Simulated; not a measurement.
`CBCCCl` → `BC(C)(C)Cl`  (isomerisation)

Gas-phase electronic energies from the program, PBE0-D4/def2-TZVP geometries. CCSD(T)/CBS adds triple-zeta CCSD(T) − MP2 to the extrapolated MP2 energy (def2 sets, frozen cores). DFT in def2-TZVPP. One conformer a species, not always the lowest. Close contacts that the SMILES don't draw, and that count in the energies: Cl···B 2.09 Å in `BC(C)(C)Cl`.

```tsv
level	ΔE (kJ/mol)
PBE0-D4	22.8
CCSD/def2-TZVPP	27.8
SCS-MP2/def2-QZVPP	23.4
HF/CBS(def2)	49.9
```

What does CCSD(T)/CBS give? (An estimate is asked.)

The program gave: +22.9 kJ/mol. The listed levels differ from it by -0.1, 4.9, 0.5, 27.0 kJ/mol.

Largest T1 diagnostic among the species: 0.011.

The D4 term adds −6.8 kJ/mol with B3LYP and −3.3 kJ/mol with PBE0; it sums over pairs of atoms, weighted by their polarisabilities, and B3LYP, whose exchange is more repulsive, gets the larger term. From PBE to PBE0 (25 % exact exchange), in def2-TZVPP and without D4, ΔE moves by +4.9 kJ/mol.

CCSD(T)/CBS has its own doubt, a few kJ/mol and more with outer-core shells, so smaller differences from it don't rank the levels.

B3LYP here is the variant with VWN-RPA as its local correlation; programs differ in this.

Wall times of runs on species here (13 atoms): PBE0-D4/def2-TZVPP single point (2 runs), 2.9 to 3.3 s each; CCSD(T)/def2-TZVPP single point (2 runs), 3 to 3.4 min each. They ran on 4 threads of Arm Neoverse V1 or Arm Neoverse V2. The hosts were shared with other jobs. The program was a development build.
